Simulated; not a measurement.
Reactions of CH3GeNS, SMILES `N#[C][GeH2][SH]`.

Gas-phase electronic energies from the program, PBE0-D4/def2-TZVP geometries. CCSD(T)/CBS is the MP2 limit (def2-TZVPP, def2-QZVPP) plus CCSD(T) − MP2 in def2-TZVPP, frozen cores. This one scheme is used for every species, atoms too. DFT in def2-TZVPP. No spin–orbit coupling; open shells (•) take unrestricted orbitals. Spin–orbit coupling would lower the free atoms: a little for C, S; clearly for Ge. For Ga, Ge outer-core shells are correlated without core-valence functions, so the limit isn't a true one: a few kJ/mol of doubt a bond, and 10 to 20 or more in all where bonds break to atoms. Scalar relativity is left out up to krypton. One conformer a species, not always the lowest.

```csv
reaction,PBE-D4 (eV),PBE0-D4 (eV),MP2/CBS(def2) (eV),r2SCAN-D4 (eV),CCSD(T)/CBS(def2) (eV)
`N#[C][GeH2][SH]` → C• + Ge• + 3 H• + N• + S•,25.79,25.05,25.73,25.09,25.18
`N#[C][GeH2][SH]` + CH₃OH → `COC#N` + `[SH][GeH3]`,0.75,0.81,1.07,0.79,1.01
`N#[C][GeH2][SH]` + `[CH3][GaH2]` → `[CH3][GaH][GeH2][C]#N` + H₂S,-0.15,-0.12,-0.08,-0.09,-0.12
`N#[C][GeH2][SH]` + H₂ → `[SH][GeH3]` + `C#N`,0.04,0.01,0.11,0.04,0.04
`N#[C][GeH2][SH]` → `N#[C][GeH2]`• + `[SH]`•,3.50,3.48,3.88,3.39,3.60
`N#[C][GeH2][SH]` + CH₃OH → `C[O][GeH2][SH]` + `C#N`,-0.14,-0.11,-0.16,-0.18,-0.16
`N#[C][GeH2][SH]` + CH₄ → `[CH3][GeH2][SH]` + `C#N`,0.38,0.37,0.36,0.39,0.35
`N#[C][GeH2][SH]` + H₂O → `N#CO` + `[SH][GeH3]`,0.91,0.96,1.31,0.97,1.23
`N#[C][GeH2][SH]` + PH₃ → `[PH2][GeH2][SH]` + `C#N`,-0.15,-0.13,-0.08,-0.10,-0.07
`N#[C][GeH2][SH]` → `C#N` + `[SH][GeH]`,1.09,1.27,1.37,1.29,1.22
```

Largest T1 diagnostic: 0.020, for `N#[C][GeH2]`•.

Wall times of runs on species here (2 to 11 atoms): PBE-D4/def2-TZVPP single point (19 runs), 0.1 to 3.8 s each on 2 threads, plus one NVIDIA H100 GPU for one of the runs; PBE0-D4/def2-TZVP vibrational analysis (17 runs), 0.15 s to 2.4 min each on 2 threads. They ran on various AMD EPYC, Arm Neoverse and Intel Xeon processors (where recorded). Some hosts and some GPUs were shared, so the times are rough. The program was a development build.
